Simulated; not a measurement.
Reactions of `C[CH2][GaH][SeH]`.

Program: an electronic-structure code. Geometries: PBE0-D4/def2-TZVP. ΔE: electronic, gas phase. CBS: MP2 limit from def2 TZ/QZ plus the TZ coupled-cluster correction, frozen cores. This one scheme is used for every species, atoms too. DFT in def2-TZVPP. No spin–orbit coupling; open shells (•) take unrestricted orbitals. Spin–orbit coupling would lower the free atoms: a little for C; clearly for Ga, Se. Bonds to Ga, Ge, Se are less sure, by a few kJ/mol each and by 10 to 20 or more in all where they break to atoms, as the def2 sets lack core-valence functions. Scalar relativity is left out up to krypton. One conformer a species, not always the lowest.

| reaction | HF/CBS(def2) (kcal/mol) | ωB97M-V (kcal/mol) | CCSD(T)/CBS(def2) (kcal/mol) |
| --- | --- | --- | --- |
| `C[CH2][GaH][SeH]` + `COC=O` → `CCC(=O)OC` + `[GaH2][SeH]` | -5.1 | -2.0 | 0.2 |
| `C[CH2][GaH][SeH]` → `[GaH2][SeH]` + `C=C` | 22.3 | 32.1 | 32.8 |
| `C[CH2][GaH][SeH]` + CH₄ → `C[CH2][GaH][CH3]` + H₂Se | 34.4 | 32.9 | 33.6 |
| `C[CH2][GaH][SeH]` + H–F → `[F][GaH][SeH]` + `CC` | -33.3 | -26.0 | -22.8 |
| `C[CH2][GaH][SeH]` → 2 C• + Ga• + 7 H• + Se• | 649.7 | 870.6 | 876.8 |
| `C[CH2][GaH][SeH]` + `C[SiH](N)S` → `C[SiH](S)[SeH]` + `C[CH2][GaH][NH2]` | 17.3 | 14.5 | 13.2 |
| `C[CH2][GaH][SeH]` + `NC1(F)O[SiH2]1` → `C[CH2][GaH][NH2]` + `FC1([SeH])O[SiH2]1` | 25.0 | 21.3 | 19.6 |
| `C[CH2][GaH][SeH]` + `C[B](C)[GeH3]` → `C[B]([GeH3])[SeH]` + `C[CH2][GaH][CH3]` | 15.1 | 11.7 | 10.2 |
| `C[CH2][GaH][SeH]` + `[OH][Al]([OH])[F]` → `[OH][GaH][SeH]` + `C[CH2][Al]([OH])[F]` | 14.6 | 14.3 | 16.2 |

Largest T1 diagnostic: 0.015, for `COC=O`.

Wall-clock times of runs on species here (2 to 14 atoms): PBE0-D4/def2-TZVPP single point (21 runs), 0.15 to 6.5 s each on 2 to 4 threads; PBE0-D4/def2-TZVP vibrational analysis (16 runs), 1.2 s to 3.3 min each on 2 to 4 threads, plus one NVIDIA H100 GPU for one of the runs. They ran on various AMD EPYC and Arm Neoverse processors (where recorded). Some hosts and some GPUs were shared, and the program was a development build.
